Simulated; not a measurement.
Lr XXII, 82 electrons, occupied as [Hg] 5f2.

All-electron calculation, Dirac Kohn-Sham, LDA (Slater exchange, Perdew-Wang correlation), spin-unpolarised, spherical densities, point nucleus; open shells are shared between the two j in proportion to 2j + 1; speed of light set to 13703.6 atomic units (100 times the physical value, a model run). Program: a radial shooting solver on a logarithmic mesh with Libxc functionals.

Energy parts (eV):
total: -908819.43
kinetic: 908637.98
electron-nucleus: -2115536.46
Hartree: 311457.30
exchange-correlation: -13378.25

Orbitals (lengths in bohr, moments of r in powers of bohr; <r^-3> diverges for s and p1/2):
orbital      occ.  eigenvalue (eV)  <r^-3>      <r^2>  <1/r>      <r>  small-component weight
1s1/2           2        -127447.4       -  0.0002876  102.4  0.01468                1.40e-05
2s1/2           2        -23030.89       -   0.004379  24.40  0.06116                3.17e-06
2p1/2           2        -22386.58       -   0.003204  24.46  0.05149                3.19e-06
2p3/2           4        -22386.14   40020   0.003204  24.46  0.05149                3.19e-06
3s1/2           2        -6391.153       -    0.02591  9.710   0.1509                1.13e-06
3p1/2           2        -6067.417       -    0.02349  9.685   0.1427                1.12e-06
3p3/2           4        -6067.315    9292    0.02349  9.684   0.1427                1.12e-06
3d3/2           4        -5460.382    1712    0.01758  9.649   0.1230                1.12e-06
3d5/2           6        -5460.353    1712    0.01758  9.649   0.1230                1.12e-06
4s1/2           2        -2062.350       -     0.1115  4.509   0.3150                4.25e-07
4p1/2           2        -1906.692       -     0.1104  4.443   0.3125                4.16e-07
4p3/2           4        -1906.664    2552     0.1104  4.442   0.3125                4.16e-07
4d3/2           4        -1614.466   439.8     0.1062  4.313   0.3046                3.97e-07
4d5/2           6        -1614.459   439.8     0.1062  4.313   0.3046                3.97e-07
4f5/2           6        -1205.872   121.1    0.09289  4.122   0.2839                3.66e-07
4f7/2           8        -1205.869   121.1    0.09289  4.122   0.2839                3.66e-07
5s1/2           2        -812.2994       -     0.4152  2.250   0.6108                1.60e-07
5p1/2           2        -745.1664       -     0.4358  2.179   0.6247                1.52e-07
5p3/2           4        -745.1583   741.0     0.4358  2.179   0.6247                1.52e-07
5d3/2           4        -623.3470   117.0     0.4835  2.031   0.6557                1.35e-07
5d5/2           6        -623.3450   117.0     0.4835  2.031   0.6557                1.35e-07
5f5/2    0.857143        -467.3598   26.65     0.5857  1.783   0.7179                1.08e-07
5f7/2     1.14286        -467.3593   26.65     0.5857  1.783   0.7179                1.08e-07
6s1/2           2        -418.0168       -      1.305  1.242    1.086                6.80e-08

The highest occupied level is 6s1/2 at -418.02 eV. The density falls to 0.001 e/bohr^3 at r = 2.03 bohr.

Time and hardware: the run behind this took 0.17 s of wall time on one thread (processor not recorded).
